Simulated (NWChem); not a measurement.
```csv
,SMILES,formula,geometry optimised at
A,[Cl][Be][GeH3],BeGeH3Cl,PBE0/def2-SVP
B,[CH3][Sn]([F])([Cl])[Cl],CH3Cl2FSn,PBE0/def2-SVP
C,[Cl][SnH]([Cl])[Cl],SnHCl3,PBE0/def2-SVP
D,O=C=NBF,CHBFNO,PBE-D3(BJ)/def2-SVP
```

Rank by dipole moment, lowest first, as NWChem gives it at B3LYP/def2-SVP; def2 core potentials past Kr. Flexible species stand in one conformer each, which need not be the lowest.

A (0.04 D), D (0.82 D), C (2.07 D), B (3.82 D)
